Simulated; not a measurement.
Results of a calculation; reference values are marked as such.
All-electron atom: Pa II in [Rn] 5f2 7s2 (the NIST ground configuration).

Code: a radial shooting solver on a logarithmic mesh with Libxc functionals. Model: Dirac Kohn-Sham, LDA (Slater exchange, Perdew-Zunger correlation), spin-unpolarised, spherical densities, finite nucleus; open shells are shared between the two j in proportion to 2j + 1; Fermi nuclear charge, rms radius 5.6995 fm.

Energy parts (hartree):
| part | energy |
|---|---|
| total | -27272.4772 |
| kinetic | 33152.3189 |
| electron-nucleus | -70148.6349 |
| Hartree | 10178.6695 |
| exchange-correlation | -454.8307 |

Orbitals (lengths in bohr, moments of r in powers of bohr; r(90%) holds 90 % of the orbital's charge):
1s1/2: occ. 2; eigenvalue (hartree) -4136.249; <r^4> 2.085e-07; r(90%) 0.0257; <1/r> 120.0; <r^2> 0.0002706; small-component weight 1.24e-01
2s1/2: occ. 2; eigenvalue (hartree) -769.6290; <r^4> 0.00002844; r(90%) 0.0909; <1/r> 30.28; <r^2> 0.003992; small-component weight 2.92e-02
2p1/2: occ. 2; eigenvalue (hartree) -742.8158; <r^4> 0.00001627; r(90%) 0.0788; <1/r> 30.27; <r^2> 0.002753; small-component weight 2.93e-02
2p3/2: occ. 4; eigenvalue (hartree) -609.7391; <r^4> 0.00003019; r(90%) 0.0922; <1/r> 22.50; <r^2> 0.003919; small-component weight 2.49e-02
3s1/2: occ. 2; eigenvalue (hartree) -193.7111; <r^4> 0.001013; r(90%) 0.221; <1/r> 11.03; <r^2> 0.02582; small-component weight 9.99e-03
3p1/2: occ. 2; eigenvalue (hartree) -181.3257; <r^4> 0.0008585; r(90%) 0.213; <1/r> 10.95; <r^2> 0.02319; small-component weight 9.96e-03
3p3/2: occ. 4; eigenvalue (hartree) -150.7612; <r^4> 0.001347; r(90%) 0.238; <1/r> 8.898; <r^2> 0.02934; small-component weight 8.66e-03
3d3/2: occ. 4; eigenvalue (hartree) -130.7085; <r^4> 0.0008552; r(90%) 0.213; <1/r> 8.805; <r^2> 0.02204; small-component weight 8.55e-03
3d5/2: occ. 6; eigenvalue (hartree) -124.4641; <r^4> 0.0009736; r(90%) 0.220; <1/r> 8.385; <r^2> 0.02368; small-component weight 8.23e-03
4s1/2: occ. 2; eigenvalue (hartree) -49.13697; <r^4> 0.02072; r(90%) 0.467; <1/r> 4.729; <r^2> 0.1202; small-component weight 3.61e-03
4p1/2: occ. 2; eigenvalue (hartree) -43.54482; <r^4> 0.02112; r(90%) 0.471; <1/r> 4.624; <r^2> 0.1199; small-component weight 3.51e-03
4p3/2: occ. 4; eigenvalue (hartree) -35.61240; <r^4> 0.03194; r(90%) 0.521; <1/r> 3.914; <r^2> 0.1479; small-component weight 3.01e-03
4d3/2: occ. 4; eigenvalue (hartree) -26.58294; <r^4> 0.03378; r(90%) 0.531; <1/r> 3.734; <r^2> 0.1478; small-component weight 2.80e-03
4d5/2: occ. 6; eigenvalue (hartree) -25.11878; <r^4> 0.03791; r(90%) 0.546; <1/r> 3.586; <r^2> 0.1568; small-component weight 2.68e-03
4f5/2: occ. 6; eigenvalue (hartree) -13.25069; <r^4> 0.04151; r(90%) 0.559; <1/r> 3.315; <r^2> 0.1519; small-component weight 2.34e-03
4f7/2: occ. 8; eigenvalue (hartree) -12.87320; <r^4> 0.04392; r(90%) 0.567; <1/r> 3.260; <r^2> 0.1564; small-component weight 2.29e-03
5s1/2: occ. 2; eigenvalue (hartree) -11.03233; <r^4> 0.3819; r(90%) 0.965; <1/r> 2.092; <r^2> 0.5213; small-component weight 1.15e-03
5p1/2: occ. 2; eigenvalue (hartree) -8.87181; <r^4> 0.4621; r(90%) 1.01; <1/r> 1.981; <r^2> 0.5682; small-component weight 1.06e-03
5p3/2: occ. 4; eigenvalue (hartree) -7.01367; <r^4> 0.7075; r(90%) 1.13; <1/r> 1.718; <r^2> 0.7026; small-component weight 8.84e-04
5d3/2: occ. 4; eigenvalue (hartree) -3.83751; <r^4> 1.239; r(90%) 1.30; <1/r> 1.493; <r^2> 0.9035; small-component weight 6.94e-04
5d5/2: occ. 6; eigenvalue (hartree) -3.56386; <r^4> 1.409; r(90%) 1.34; <1/r> 1.437; <r^2> 0.9628; small-component weight 6.56e-04
5f5/2: occ. 0.857143; eigenvalue (hartree) -0.36718; <r^4> 19.88; r(90%) 2.51; <1/r> 0.8784; <r^2> 2.938; small-component weight 2.67e-04
5f7/2: occ. 1.14286; eigenvalue (hartree) -0.34063; <r^4> 23.10; r(90%) 2.61; <1/r> 0.8537; <r^2> 3.139; small-component weight 2.54e-04
6s1/2: occ. 2; eigenvalue (hartree) -1.94324; <r^4> 9.275; r(90%) 2.14; <1/r> 0.8815; <r^2> 2.543; small-component weight 2.78e-04
6p1/2: occ. 2; eigenvalue (hartree) -1.32150; <r^4> 15.15; r(90%) 2.43; <1/r> 0.7801; <r^2> 3.200; small-component weight 2.22e-04
6p3/2: occ. 4; eigenvalue (hartree) -1.01497; <r^4> 25.67; r(90%) 2.77; <1/r> 0.6722; <r^2> 4.147; small-component weight 1.72e-04
7s1/2: occ. 2; eigenvalue (hartree) -0.36567; <r^4> 351.5; r(90%) 5.34; <1/r> 0.3371; <r^2> 15.59; small-component weight 4.62e-05

The highest occupied level is 5f7/2 at -9.269 eV. Summed over all electrons, <r^2> = 84.98 bohr^2, which gives a Langevin (diamagnetic) susceptibility term of -67.3 x 10^-6 cm^3/mol. The electron density at the nucleus is 5.698e+06 e/bohr^3. The density falls to 0.001 e/bohr^3 at r = 5.02 bohr. For comparison, the ionisation energy in NIST's Atomic Spectra Database is 11.9 eV (semi-empirical). In exact Kohn-Sham theory the highest level is minus the ionisation energy, but local and semilocal functionals leave it too shallow, through self-interaction and a potential that decays too fast; potentials with the right tail come closer.

Beside tabulated values, note that spin-unpolarised runs miss the spin-polarisation part of the exchange energy of open shells.

The calculation behind this needed 0.32 s of wall time on one thread (processor not recorded).
